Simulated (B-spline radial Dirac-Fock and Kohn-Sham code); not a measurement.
EELS cross sections of the Sb N1 (4s) edge

System: neutral antimony in the configuration [Kr] 4d10 5s2 5p3. Model: the first Born approximation with generalised oscillator strengths from a Dirac-Hartree-Slater potential (longitudinal and transverse terms; continuum final states only, so no white lines or fine structure). Program: a radial finite-basis atomic code. The edge is taken at 153.2 eV (tabulated value).

The run's input, task.json:

```json
{"items": [{
  "Z": 51,
  "q": 0,
  "cfg": [[1, 0, 2], [2, 0, 2], [2, 1, 6], [3, 0, 2], [3, 1, 6], [3, 2, 10], [4, 0, 2], [4, 1, 6], [4, 2, 10], [5, 0, 2], [5, 1, 3]],
  "A": 121,
  "rrms": 4.6802,
  "do": "eels",
  "beams": [[80, 5], [80, 50], [80, 100], [100, 5], [100, 50], [120, 10], [120, 20], [120, 50], [120, 100], [200, 10], [200, 20], [200, 50], [200, 100], [300, 20]],
  "edges": {"N1": 153.2}
}]}
```

Launch: `python xray2_run.py task.json out`

Edge shape dσ/dE in barn per eV:

```tsv
E − edge (eV)	100 kV, 50 mrad	120 kV, 10 mrad	200 kV, 50 mrad
1	71.7	34.4	48.7
3	73.0	33.8	49.8
6	74.1	33.1	50.7
10	78.4	32.5	53.7
15	94.4	32.0	64.8
20	111	31.4	76.8
30	107	29.1	75.3
40	85.5	26.2	61.7
50	68.0	23.6	49.9
65	51.9	20.5	38.8
80	42.6	18.0	32.4
100	34.9	15.3	26.9
125	28.6	12.4	22.4
150	24.1	10.1	19.2
200	17.6	6.93	14.6
250	13.0	4.87	11.3
300	9.71	3.51	8.89
```

For the first setting the maximum lies 20 eV above the edge. The intensity 300 eV above the edge is 8.7 % of the maximum.

Values without a named source are computed, but for edge energies of neutral atoms, which are taken from tables.
